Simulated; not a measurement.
Reaction (redistribution): `C[Si](F)(Cl)C#N` + `[CH3][Y]([F])[F]` → `N#C[Si](F)(F)Cl` + `[CH3][Y]([CH3])[F]`

Gas-phase electronic energies from the program, PBE0-D4/def2-TZVP geometries. CCSD(T)/CBS is the MP2 limit (def2-TZVPP, def2-QZVPP) plus CCSD(T) − MP2 in def2-TZVPP, frozen cores. Functionals use def2-TZVPP. B3LYP here is the variant with VWN-RPA as its local correlation; programs differ in this. HSE06 is defined as in plane-wave codes. Elements past krypton have def2 core potentials. For Y outer-core shells are correlated without core-valence functions, which leaves a few kJ/mol of doubt a bond.

```json
{"level": "LDA (SPW92)", "ΔE (kJ/mol)": "133.4", "difference from CCSD(T)/CBS": "2.8"}
{"level": "PBE-D4", "ΔE (kJ/mol)": "139.1", "difference from CCSD(T)/CBS": "8.5"}
{"level": "revPBE-D4", "ΔE (kJ/mol)": "141.7", "difference from CCSD(T)/CBS": "11.1"}
{"level": "BLYP-D4", "ΔE (kJ/mol)": "138.2", "difference from CCSD(T)/CBS": "7.6"}
{"level": "r2SCAN-D4", "ΔE (kJ/mol)": "132.6", "difference from CCSD(T)/CBS": "2.0"}
{"level": "B97M-V", "ΔE (kJ/mol)": "129.1", "difference from CCSD(T)/CBS": "-1.5"}
{"level": "PBE0-D4", "ΔE (kJ/mol)": "136.9", "difference from CCSD(T)/CBS": "6.3"}
{"level": "r2SCANh-D4", "ΔE (kJ/mol)": "132.0", "difference from CCSD(T)/CBS": "1.4"}
{"level": "r2SCAN0-D4", "ΔE (kJ/mol)": "131.2", "difference from CCSD(T)/CBS": "0.6"}
{"level": "HSE06-D4", "ΔE (kJ/mol)": "136.1", "difference from CCSD(T)/CBS": "5.5"}
{"level": "BHLYP-D4", "ΔE (kJ/mol)": "133.7", "difference from CCSD(T)/CBS": "3.1"}
{"level": "ωB97X-V", "ΔE (kJ/mol)": "140.6", "difference from CCSD(T)/CBS": "10.0"}
{"level": "ωB97M-V", "ΔE (kJ/mol)": "134.8", "difference from CCSD(T)/CBS": "4.2"}
{"level": "PBE-QIDH", "ΔE (kJ/mol)": "132.5", "difference from CCSD(T)/CBS": "1.9"}
{"level": "PBE", "ΔE (kJ/mol)": "137.2", "difference from CCSD(T)/CBS": "6.6"}
{"level": "revPBE", "ΔE (kJ/mol)": "137.6", "difference from CCSD(T)/CBS": "7.0"}
{"level": "BLYP", "ΔE (kJ/mol)": "134.2", "difference from CCSD(T)/CBS": "3.6"}
{"level": "r2SCAN", "ΔE (kJ/mol)": "132.1", "difference from CCSD(T)/CBS": "1.5"}
{"level": "PBE0", "ΔE (kJ/mol)": "135.2", "difference from CCSD(T)/CBS": "4.6"}
{"level": "B3LYP", "ΔE (kJ/mol)": "133.1", "difference from CCSD(T)/CBS": "2.5"}
{"level": "r2SCANh", "ΔE (kJ/mol)": "131.4", "difference from CCSD(T)/CBS": "0.8"}
{"level": "r2SCAN0", "ΔE (kJ/mol)": "130.6", "difference from CCSD(T)/CBS": "0.0"}
{"level": "HSE06", "ΔE (kJ/mol)": "134.5", "difference from CCSD(T)/CBS": "3.9"}
{"level": "BHLYP", "ΔE (kJ/mol)": "131.5", "difference from CCSD(T)/CBS": "0.9"}
{"level": "CAM-B3LYP", "ΔE (kJ/mol)": "136.8", "difference from CCSD(T)/CBS": "6.2"}
{"level": "HF/def2-SVP", "ΔE (kJ/mol)": "163.6", "difference from CCSD(T)/CBS": "33.0"}
{"level": "MP2/def2-SVP", "ΔE (kJ/mol)": "165.4", "difference from CCSD(T)/CBS": "34.8"}
{"level": "CCSD/def2-SVP", "ΔE (kJ/mol)": "163.4", "difference from CCSD(T)/CBS": "32.8"}
{"level": "CCSD(T)/def2-SVP", "ΔE (kJ/mol)": "163.8", "difference from CCSD(T)/CBS": "33.2"}
{"level": "HF/def2-TZVPP", "ΔE (kJ/mol)": "127.0", "difference from CCSD(T)/CBS": "-3.6"}
{"level": "MP2/def2-TZVPP", "ΔE (kJ/mol)": "128.2", "difference from CCSD(T)/CBS": "-2.4"}
{"level": "SCS-MP2/def2-TZVPP", "ΔE (kJ/mol)": "127.4", "difference from CCSD(T)/CBS": "-3.2"}
{"level": "CCSD/def2-TZVPP", "ΔE (kJ/mol)": "123.9", "difference from CCSD(T)/CBS": "-6.7"}
{"level": "CCSD(T)/def2-TZVPP", "ΔE (kJ/mol)": "124.5", "difference from CCSD(T)/CBS": "-6.1"}
{"level": "HF/def2-QZVPP", "ΔE (kJ/mol)": "128.4", "difference from CCSD(T)/CBS": "-2.2"}
{"level": "MP2/def2-QZVPP", "ΔE (kJ/mol)": "132.2", "difference from CCSD(T)/CBS": "1.6"}
{"level": "SCS-MP2/def2-QZVPP", "ΔE (kJ/mol)": "131.3", "difference from CCSD(T)/CBS": "0.7"}
{"level": "HF/CBS(def2)", "ΔE (kJ/mol)": "128.5", "difference from CCSD(T)/CBS": "-2.1"}
{"level": "MP2/CBS(def2)", "ΔE (kJ/mol)": "134.3", "difference from CCSD(T)/CBS": "3.7"}
{"level": "CCSD/CBS(def2)", "ΔE (kJ/mol)": "130.0", "difference from CCSD(T)/CBS": "-0.6"}
{"level": "CCSD(T)/CBS", "ΔE (kJ/mol)": "130.6", "difference from CCSD(T)/CBS": "0"}
```

Largest T1 diagnostic among the species: 0.015.

At CCSD(T), def2-SVP lies +33.2 kJ/mol from the extrapolated value and def2-TZVPP −6.1 kJ/mol. The D4 term adds +3.1 kJ/mol with B3LYP and +1.7 kJ/mol with PBE0; it sums over pairs of atoms, weighted by their polarisabilities, and B3LYP, whose exchange is more repulsive, gets the larger term.

CCSD(T)/CBS has its own doubt, a few kJ/mol and more with outer-core shells, so smaller differences from it don't rank the levels.

Wall-clock times of runs on species here (6 to 10 atoms): revPBE-D4/def2-TZVPP single point (4 runs), 1.1 to 3 s each on 2 to 4 threads; PBE0-D4/def2-TZVPP single point (4 runs), 1.4 to 5.5 s each on 2 to 4 threads; r2SCAN-D4/def2-TZVPP single point (4 runs), 2 to 6.5 s each on 2 to 4 threads; B97M-V/def2-TZVPP single point (4 runs), 3.9 to 12 s each on 2 to 4 threads; wB97M-V/def2-TZVPP single point (4 runs), 5.5 to 16 s each on 2 to 4 threads; PBE0-D4/def2-TZVP vibrational analysis (4 runs), 35 s to 1.8 min each on 2 to 4 threads, plus one NVIDIA H100 GPU for one of the runs. They ran on various AMD EPYC, Arm Neoverse and Intel Xeon processors (where recorded). Some hosts and some GPUs were shared with other jobs. The program was a development build.
